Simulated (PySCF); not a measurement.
Isomers of C2H10O2SSi2, one GFN2-xTB conformer each. Single-point energies are computed at PBE0/pcSseg-1 (PySCF, gas phase, no added dispersion term), electronic only.

Task: Rank them by PBE0/pcSseg-1 energy, lowest first (kJ/mol).
A. `[OH:1][CH2:2][CH2:3][Si@@H:4]([OH:5])[SiH2:6][SH:7]` with H–O1–C2–C3 60°, O1–C2–C3–Si4 60°, C2–C3–Si4–O5 -19°, C3–Si4–O5–H -12°, C3–Si4–Si6–S7 173°
B. `[SiH3:1][O:2][SiH2:3][O:4][CH2:5][CH2:6][SH:7]` with Si1–O2–Si3–O4 10°, O2–Si3–O4–C5 35°, Si3–O4–C5–C6 -126°, O4–C5–C6–S7 -64°, C5–C6–S7–H 49°
C. `[CH3:1][O:2][SiH2:3][O:4][CH2:5][SiH2:6][SH:7]` with C1–O2–Si3–O4 -179°, O2–Si3–O4–C5 177°, Si3–O4–C5–Si6 80°, O4–C5–Si6–S7 174°, C5–Si6–S7–H -46°
D. `[CH3:1][O:2][CH2:3][S:4][SiH2:5][O:6][SiH3:7]` with C1–O2–C3–S4 173°, O2–C3–S4–Si5 -39°, C3–S4–Si5–O6 -49°
E. `[CH3:1][S:2][CH2:3][O:4][SiH2:5][O:6][SiH3:7]` with C1–S2–C3–O4 -65°, S2–C3–O4–Si5 -50°, C3–O4–Si5–O6 -175°, O4–Si5–O6–Si7 67°

Result: B (0.0), E (6.8), D (70.2), A (72.9), C (78.6).

As drawn, the highest has an Si–C bond, which the lowest lacks. Neighbours about 10 kJ/mol apart or less ([SiH3]O[SiH2]OCCS and CSCO[SiH2]O[SiH3]; COCS[SiH2]O[SiH3] and OCC[Si@@H](O)[SiH2]S; OCC[Si@@H](O)[SiH2]S and CO[SiH2]OC[SiH2]S) can change places with a better method, another conformer or zero-point energy. GFN2-xTB itself gives, in the same order: 1.7, 0.0, 85.9, 275.7, 113.9. GFN2-xTB puts CSCO[SiH2]O[SiH3] lowest instead; measured from each level's own lowest isomer, the values differ by up to 202.8 kJ/mol (OCC[Si@@H](O)[SiH2]S: 275.7 against 72.9).

Task: Which frontier levels, dipoles and rotational constants go with these structures?

Result: 
| SMILES | HOMO (eV, PBE0/pcSseg-1) | LUMO (eV) | dipole (D) | A, B, C (MHz) |
| --- | --- | --- | --- | --- |
| [SiH3]O[SiH2]OCCS | -6.73 | 0.06 | 2.32 | 2588, 661.6, 564.6 |
| CSCO[SiH2]O[SiH3] | -6.79 | 0.35 | 0.98 | 4162, 563.5, 555.5 |
| COCS[SiH2]O[SiH3] | -6.90 | 0.01 | 2.91 | 1628, 1161, 828.8 |
| OCC[Si@@H](O)[SiH2]S | -6.94 | -0.40 | 4.60 | 3465, 622.3, 578.9 |
| CO[SiH2]OC[SiH2]S | -7.30 | -0.03 | 1.88 | 7059, 443.9, 437.0 |

Time and hardware: 5 timed runs behind this (PBE0/pcSseg-1 NMR shielding; inputs of 17 atoms) needed 57 s to 1.9 min of wall time each (median 71 s), on one thread of Arm Neoverse N1 or Intel Xeon at 2.5 GHz. The hosts were shared with other jobs, which can slow a run.
